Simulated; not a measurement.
Reactions of BFH₅NSi, SMILES `B[SiH](N)F`.

Computed with an electronic-structure code on PBE0-D4/def2-TZVP structures; ΔE is electronic, products minus reactants. CCSD(T)/CBS adds triple-zeta CCSD(T) − MP2 to the extrapolated MP2 energy (def2 sets, frozen cores). This one scheme is used for every species. Double bonds are as drawn, so ΔE can hold a change between cis and trans. DFT in def2-TZVPP. B3LYP here is the variant with VWN-RPA as its local correlation; programs differ in this. For Br outer-core shells are correlated without core-valence functions, which leaves a few kJ/mol of doubt a bond. Scalar relativity is left out up to krypton. Each species was taken in one conformer, which may not be the lowest. Close contacts that the SMILES don't draw, and that count in the energies: Br···B 2.66 Å in `B[SiH](F)Br`.

| reaction | r2SCAN-D4 (kJ/mol) | PBE0-D4 (kJ/mol) | B3LYP-D4 (kJ/mol) | CCSD/CBS(def2) (kJ/mol) | CCSD(T)/CBS(def2) (kJ/mol) |
| --- | --- | --- | --- | --- | --- |
| `B[SiH](N)F` + `B/C=C\[SiH](N)F` → `N[Si@H](F)[Si@@H](N)F` + `B/C=C/B` | -28 | -31 | -31 | -24 | -24 |
| `B[SiH](N)F` + ethanol → `BOCC` + `N[SiH2]F` | -182 | -175 | -184 | -180 | -181 |
| `B[SiH](N)F` + `[SiH3][SiH2]N[SiH2]Cl` → `BN([SiH2][SiH3])[SiH2]Cl` + `N[SiH2]F` | -149 | -146 | -152 | -150 | -153 |
| `B[SiH](N)F` + CH₃NH₂ → `BNC` + `N[SiH2]F` | -189 | -184 | -190 | -185 | -187 |
| `B[SiH](N)F` + `N[SiH](N)O` → `N[Si@H](O)N[Si@@H](N)F` + BH₃ | -110 | -104 | -112 | -110 | -112 |
| `B[SiH](N)F` + HBr → `B[SiH](F)Br` + NH₃ | -43 | -42 | -32 | -28 | -33 |
| `B[SiH](N)F` + `[SiH3][O][AlH][Br]` → `N[SiH](F)Br` + `[BH2][AlH][O][SiH3]` | 75 | 71 | 74 | 73 | 73 |

Largest T1 diagnostic: 0.013, for `BOCC`.

Wall-clock times of runs on species here (2 to 15 atoms): PBE0-D4/def2-TZVPP single point (20 runs), 0.45 to 8 s each on 2 to 4 threads, plus one NVIDIA H100 GPU for 3 of the runs; PBE0-D4/def2-TZVP vibrational analysis (16 runs), 3.5 s to 6.3 min each on 2 to 4 threads. They ran on various AMD EPYC, Arm Neoverse and Intel Xeon processors (where recorded). Some hosts and some GPUs were shared, so the times are rough. The program was a development build.
